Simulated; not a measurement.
Results at the PBE0-D4/def2-TZVP geometry: LUMO energy (PBE/def2-TZVPP) -3.31 eV; LUMO energy (B3LYP/def2-TZVPP) -2.69 eV; HOMO energy (B3LYP/def2-TZVPP) -8.33 eV.

Each molecule was computed in one conformer, which needn't be the lowest.

**Question.** Which molecule gave them?
A. `O=C=[N][SnH3]`
B. `[CH3][SnH]([F])[NH]C(C)(C)C`
C. `[CH3][Sn]([OH])([OH])[OH]`
D. `[NH2][Sn]([Cl])([Cl])[Cl]`

**Answer.** D. The others give `[CH3][Sn]([OH])([OH])[OH]`: -1.71, -1.12, -8.12; `O=C=[N][SnH3]`: -1.48, -0.95, -7.97; `[CH3][SnH]([F])[NH]C(C)(C)C`: -0.90, -0.28, -6.43.

B3LYP here is the variant with VWN-RPA as its local correlation; programs differ in this.

Wall times of runs on species here: PBE0-D4/def2-TZVP vibrational analysis (3 runs), 49 s to 8.9 min each. They ran on 2 to 4 threads of Arm Neoverse V2 or Intel Xeon at 2.5 GHz (where recorded). Some shared hosts; development build.
